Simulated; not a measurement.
Input:

Input:
```yaml
crystal:
  periodic: [false, false, false]
  atoms:
    - {symbol: B, position_ang: [-0.00000000, -0.00000000, -1.23654853]}
    - {symbol: Cl, position_ang: [0.00000000, 0.00000000, 0.36369074]}
basis:
  gaussian:
    orbitals: def2-TZVPD
hamiltonian:
  xc: {name: r2SCAN0}
total_charge: 1
magnetization: {spin_polarized: true, initial_magnetization: 1}
output: {forces: true}
```

Which total energy does the run end on?

-484.59382 Eh (r2SCAN0/def2-TZVPD). The basis has 83 functions.
